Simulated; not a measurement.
Valence configurations of the americium ion Am+ (all share [Rn]). All-electron calculation, Dirac Kohn-Sham, PBEsol, spin-unpolarised, spherical densities, finite nucleus; open shells fill j = l - 1/2 first; Fermi nuclear charge, rms radius 5.9048 fm. Program: a radial shooting solver on a logarithmic mesh with Libxc functionals. Energies are relative to 5f7 7s1; eigenvalues in eV.

| valence | E (eV) | e(5f5/2) | e(5f7/2) | e(6d3/2) | e(7p1/2) | e(7s1/2) |
|---|---|---|---|---|---|---|
| 5f6.5 7s1.5 | -0.156 | -11.390 | -10.195 | - | - | -9.698 |
| 5f7 7s1 | 0.000 | -9.064 | -7.918 | - | - | -9.003 |
| 5f7.5 7s0.5 | 0.891 | -6.975 | -5.878 | - | - | -8.317 |
| 5f7 6d0.5 7s0.5 | 0.992 | -8.437 | -7.295 | -6.637 | - | -8.667 |
| 5f7 7s0.5 7p0.5 | 1.628 | -9.584 | -8.436 | - | -6.062 | -9.323 |
| 5f7 6d1 | 2.028 | -7.849 | -6.711 | -6.234 | - | - |
| 5f8 | 2.398 | -5.206 | -4.157 | - | - | - |
| 5f6 6d2 | 3.492 | -10.983 | - | -7.249 | - | - |
| 5f6 7s1 7p1 | 4.210 | -14.903 | - | - | -7.248 | -10.952 |
| 5f5 6d1 7p2 | 14.453 | -19.626 | - | -11.800 | -8.037 | - |

NIST lists [Rn] 5f7 7s1 as the ground configuration; this level of theory puts 5f6.5 7s1.5 lower, by 0.156 eV. The energies are those of spherical spin-averaged densities, not of single terms.

Time and hardware: 10 timed runs behind this needed 0.21 to 0.25 s of wall time each (median 0.23 s), on one thread (processor not recorded).
